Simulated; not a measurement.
Gas-phase electronic energies from the program, PBE0-D4/def2-TZVP geometries. CCSD(T)/CBS adds triple-zeta CCSD(T) − MP2 to the extrapolated MP2 energy (def2 sets, frozen cores). This one scheme is used for every species. DFT in def2-TZVPP. B3LYP here is the variant with VWN-RPA as its local correlation; programs differ in this. Each species was taken in one conformer, which may not be the lowest.

Reaction (substitution at a C–C bond): `CC(C)CF` + `CC(C)(C)N` → `CC(C)NC(C)(C)C` + `CF`

`CC(C)CF`:

Cartesian coordinates in Å:
```
C -0.264 1.186 0.800
C -0.163 -0.244 0.288
C 1.285 -0.674 0.101
C -0.960 -0.430 -0.985
F -0.457 0.370 -2.001
H 0.163 1.884 0.076
H 0.281 1.302 1.739
H -1.303 1.476 0.974
H -0.633 -0.912 1.023
H 1.775 -0.053 -0.653
H 1.355 -1.715 -0.224
H 1.844 -0.573 1.034
H -0.912 -1.467 -1.333
H -2.008 -0.149 -0.839
```

`CC(C)(C)N`:

Z-matrix (Å, degrees):
```
C
C 1 1.523
H 1 1.092 2 111.0
H 1 1.092 2 110.3 3 -120.7
H 1 1.094 2 110.8 3 119.7
C 2 1.523 1 110.0 3 61.6
C 2 1.530 1 109.8 3 -59.2
N 2 1.464 1 107.4 3 178.2
H 6 1.092 2 110.3 1 59.1
H 6 1.094 2 110.8 1 178.8
H 6 1.092 2 111.0 1 -61.6
H 7 1.094 2 110.6 1 -179.3
H 7 1.094 2 111.7 1 60.5
H 7 1.094 2 110.6 1 -59.7
H 8 1.014 2 110.0 1 179.4
H 8 1.014 2 110.0 1 62.3
```

`CC(C)NC(C)(C)C`:

Cartesian coordinates in Å:
```
C 2.053 0.040 0.784
C 1.092 0.952 0.021
C 1.315 2.400 0.430
N -0.326 0.676 0.164
C -0.935 -0.578 -0.279
C -0.755 -1.740 0.706
C -0.387 -0.968 -1.645
C -2.431 -0.294 -0.408
H 3.081 0.401 0.686
H 2.031 -0.986 0.413
H 1.805 0.020 1.850
H 1.329 0.872 -1.046
H 0.664 3.063 -0.141
H 2.353 2.699 0.272
H 1.091 2.537 1.494
H -0.630 0.891 1.106
H -1.316 -2.619 0.375
H -1.132 -1.461 1.695
H 0.289 -2.032 0.814
H -0.491 -0.142 -2.352
H -0.943 -1.824 -2.035
H 0.666 -1.253 -1.598
H -2.603 0.501 -1.136
H -2.843 0.034 0.551
H -2.978 -1.188 -0.719
```

`CF`:

Cartesian coordinates in Å:
```
C 0.043 0.002 -0.043
F -0.921 -0.051 0.938
H 0.545 0.971 0.001
H -0.434 -0.124 -1.018
H 0.766 -0.799 0.122
```

```json
{"level": "r2SCAN-D4", "ΔE (eV)": "0.55"}
{"level": "CAM-B3LYP-D4", "ΔE (eV)": "0.51"}
{"level": "PBE-QIDH", "ΔE (eV)": "0.55"}
{"level": "BLYP", "ΔE (eV)": "0.61"}
{"level": "B3LYP", "ΔE (eV)": "0.61"}
{"level": "MP2/def2-SVP", "ΔE (eV)": "0.50"}
{"level": "CCSD/def2-TZVPP", "ΔE (eV)": "0.54"}
{"level": "CCSD(T)/def2-TZVPP", "ΔE (eV)": "0.51"}
```

Q: What does CCSD(T)/CBS give? (Best estimate.)

A: Computed: +0.52 eV. The listed levels differ from it by 0.03, -0.01, 0.03, 0.09, 0.09, -0.02, 0.02, -0.01 eV.

Largest T1 diagnostic among the species: 0.009.

The D4 term adds −0.12 eV with B3LYP and −0.08 eV with PBE0; it sums over pairs of atoms, weighted by their polarisabilities, and B3LYP, whose exchange is more repulsive, gets the larger term. In def2-TZVPP, CCSD(T) changes the Hartree–Fock value by −0.14 eV (the triples alone add −0.03 eV) and MP2 changes it by −0.15 eV.

CCSD(T)/CBS has its own doubt, a few kJ/mol and more with outer-core shells, so smaller differences from it don't rank the levels.

Wall-clock times of runs on species here (5 to 25 atoms): PBE0-D4/def2-TZVPP single point (4 runs), 0.55 to 6.5 s each on 2 to 6 threads, plus one NVIDIA H100 GPU for one of the runs; CAM-B3LYP-D4/def2-TZVPP single point (4 runs), 0.65 to 7 s each on 2 to 6 threads, plus one NVIDIA H100 GPU for one of the runs; B3LYP-D4/def2-TZVPP single point (4 runs), 0.8 to 11 s each on 2 to 6 threads, plus one NVIDIA H100 GPU for one of the runs; CCSD(T)/def2-SVP single point (4 runs), 0.25 to 10 s each on 2 to 6 threads, plus one NVIDIA H100 GPU for one of the runs; CCSD(T)/def2-TZVPP single point (4 runs), 1.5 s to 10 min each on 2 to 6 threads, plus one NVIDIA H100 GPU for one of the runs; PBE0-D4/def2-TZVP vibrational analysis (3 runs), 7.5 s to 5.1 min each on 2 to 4 threads. The processor was Arm Neoverse V1 (where recorded). Some hosts and some GPUs were shared with other jobs. The program was a development build.
